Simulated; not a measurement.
Species: Pu18+. Configuration: [Xe] 4f14 5d8. Calculated with a radial shooting solver on a logarithmic mesh with Libxc functionals: Dirac Kohn-Sham, PBE, spin-unpolarised, spherical densities, finite nucleus; open shells fill j = l - 1/2 first; Fermi nuclear charge, rms radius 5.8948 fm.

Unscreened Slater integrals over Kohn-Sham orbitals (cm^-1). Large and small components are both included.

integral,value
"F0(5d5/2,5d5/2)",250110
"F2(5d5/2,5d5/2)",133530
"F4(5d5/2,5d5/2)",92005
"F0(5d5/2,5d3/2)",253220
"F2(5d5/2,5d3/2)",134970
"G2(5d5/2,5d3/2)",134520
"G4(5d5/2,5d3/2)",92699
"F0(5d5/2,5p3/2)",261580
"F2(5d5/2,5p3/2)",138990
"G1(5d5/2,5p3/2)",175330
"G3(5d5/2,5p3/2)",111610
"F0(5d5/2,5p1/2)",271920
"G3(5d5/2,5p1/2)",103430
"F0(5d3/2,5d3/2)",256500
"F2(5d3/2,5d3/2)",136770
"F0(5d3/2,5p3/2)",265310
"F2(5d3/2,5p3/2)",141600
"G1(5d3/2,5p3/2)",179650
"G3(5d3/2,5p3/2)",114500
"F0(5d3/2,5p1/2)",276350
"G1(5d3/2,5p1/2)",171880
"F0(5p3/2,5p3/2)",275400
"F2(5p3/2,5p3/2)",148880
"F0(5p3/2,5p1/2)",288210
"G2(5p3/2,5p1/2)",146530
"F0(5p1/2,5p1/2)",304170

Time and hardware: the run behind this took 0.17 s on one thread (processor not recorded).
